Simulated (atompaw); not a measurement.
# Pseudopotential generation for vanadium: PAW (atompaw), PBEsol, scalar-relativistic.

atompaw 4.2.0.5 input, output lines left out:

```
V 23
GGA-PBESOL scalarrelativistic loggrid 1500 logderivrange -2 5 176
4 4 3 0 0 0
4 1 0
3 2 3
0 0 0
c
c
c
v
c
c
v
v
2
3.00 2.50 2.60 1.65
y
0.15
n
y
0.55
n
y
4.45
n
modrrkj vanderbiltortho sinc
3 -0.5 ultrasoft
2.85
3.00
3.00
3.00
1.95
1.95
```

All-electron outer shells of the reference configuration (PBEsol, scalar-relativistic, ld1.x):

```
shell  level (eV)  outermost node (bohr)  outermost maximum (bohr)
   3s      -70.03                   0.38                      0.82
   3p      -43.95                   0.35                      0.84
   3d       -5.18                      –                      0.90
   4s       -4.72                   1.17                      2.76
   4p       -1.43                   1.30                      3.63
```

Problem. Does the generator finish with these settings?

Solution. No. atompaw 4.2.0.5 stopped with "atompaw: The overlap operator has at least one negative eigenvalue!": the overlap operator built from these waves and projectors is not positive definite.

The atompaw run behind this lasted 3.6 s of wall time on one thread (processor not recorded).
